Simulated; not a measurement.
Question: Coulomb parameter of the 4f shell of the thulium ion Tm3+ in the model configuration [Xe] 4f11 6s1, as a second difference U = [E(n + 0.25) + E(n - 0.25) - 2 E(n)] / (0.25)^2 with all orbitals relaxed. "Bare": the charge of the atom changes with n. "Screened": the 6s shell takes up the change at fixed total charge, which measures U(4f,4f) + U(6s,6s) - 2 U(4f,6s). Calculated with a radial shooting solver on a logarithmic mesh with Libxc functionals: scalar-relativistic Kohn-Sham, PBEsol, spin-unpolarised, spherical densities, finite nucleus; Fermi nuclear charge, rms radius 5.2256 fm. Estimate both.

Answer: U(bare) = 21.198 eV, U(screened by 6s) = 8.866 eV, against the Slater integral F0(4f,4f) = 35.352 eV with frozen orbitals.

Timing: 5 timed runs behind this took 0.14 to 0.15 s of wall time each (median 0.15 s), on one thread (processor not recorded).
